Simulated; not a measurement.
Mo XIX, 24 electrons, occupied as [Ar] 3d6.

Calculated with a radial shooting solver on a logarithmic mesh with Libxc functionals: scalar-relativistic Kohn-Sham, PBE, spin-unpolarised, spherical densities, point nucleus.

Energy parts (hartree):
total: -3888.51317
kinetic: 4014.69915
electron-nucleus: -8861.86611
Hartree: 1063.26825
exchange-correlation: -104.61446

Orbitals (lengths in bohr, moments of r in powers of bohr):
| orbital | occ. | eigenvalue (hartree) | <r> |
|---|---|---|---|
| 1s | 2 | -749.7859 | 0.03517 |
| 2s | 2 | -123.9275 | 0.1533 |
| 2p | 6 | -113.1009 | 0.1335 |
| 3s | 2 | -36.19151 | 0.4089 |
| 3p | 6 | -32.62573 | 0.4047 |
| 3d | 6 | -27.09090 | 0.3742 |

The highest occupied level is 3d at -737.18 eV. For comparison, the ionisation energy in NIST's Atomic Spectra Database is 758 eV (theoretical). In exact Kohn-Sham theory the highest level is minus the ionisation energy, but local and semilocal functionals leave it too shallow, through self-interaction and a potential that decays too fast; potentials with the right tail come closer. Summed over all electrons, <r^2> = 2.695 bohr^2, which gives a Langevin (diamagnetic) susceptibility term of -2.13 x 10^-6 cm^3/mol. The density falls to 0.001 e/bohr^3 at r = 1.23 bohr.

Beside tabulated values, note that spin-unpolarised runs miss the spin-polarisation part of the exchange energy of open shells.

Run time: the calculation behind this took 0.1 s on one thread (processor not recorded).
